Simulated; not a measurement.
Reactions of CH₂FInSe, SMILES `F[C](=[Se])[InH2]`.

Calculated with an electronic-structure code (gas phase, PBE0-D4/def2-TZVP geometries, no zero-point term in ΔE). CBS: MP2 limit from def2 TZ/QZ plus the TZ coupled-cluster correction, frozen cores. This one scheme is used for every species. Elements past krypton have def2 core potentials. For As, In, Se outer-core shells are correlated without core-valence functions, which leaves a few kJ/mol of doubt a bond. Scalar relativity is left out up to krypton. Each species was taken in one conformer, which may not be the lowest. Close contacts that the SMILES don't draw, and that count in the energies: S···B 2.08 Å in `B[SiH](F)S`; S···B 2.09 Å in `B[SiH](F)[S][InH2]`.

Question: Order these by ΔE at CCSD(T)/CBS, lowest first. (Estimate.)
A. `F[C](=[Se])[InH2]` + `B[SiH2]CS` → `B[SiH2][CH2][InH2]` + `FC(S)=[Se]`
B. `F[C](=[Se])[InH2]` + NH₃ → `NC(F)=[Se]` + `[InH3]`
C. `F[C](=[Se])[InH2]` + `N[SiH2][SiH3]` → `[SiH3][SiH2][InH2]` + `NC(F)=[Se]`
D. `F[C](=[Se])[InH2]` + `[AsH3]` → `[AsH2][InH2]` + `FC=[Se]`
E. `F[C](=[Se])[InH2]` + `[SiH3]N[SiH3]` → `[SiH3][N]([SiH3])[InH2]` + `FC=[Se]`
F. `F[C](=[Se])[InH2]` + `B[SiH](F)S` → `B[SiH](F)[S][InH2]` + `FC=[Se]`
G. `F[C](=[Se])[InH2]` + `C=N` → `C=[N][InH2]` + `FC=[Se]`

Answer: F (-134.5 kJ/mol), D (-64.0 kJ/mol), E (-37.9 kJ/mol), A (-23.0 kJ/mol), C (-9.9 kJ/mol), B (-1.1 kJ/mol), G (+15.9 kJ/mol).

Largest T1 diagnostic: 0.018, for `F[C](=[Se])[InH2]`.

Wall times of runs on species here (4 to 12 atoms): PBE0-D4/def2-TZVP relaxation (18 runs), 1.4 s to 1.7 min each; PBE0-D4/def2-TZVP vibrational analysis (16 runs), 4.7 s to 3.8 min each. They ran on 2 to 4 threads of various AMD EPYC, Arm Neoverse and Intel Xeon processors (where recorded). Some hosts were shared, and the program was a development build.
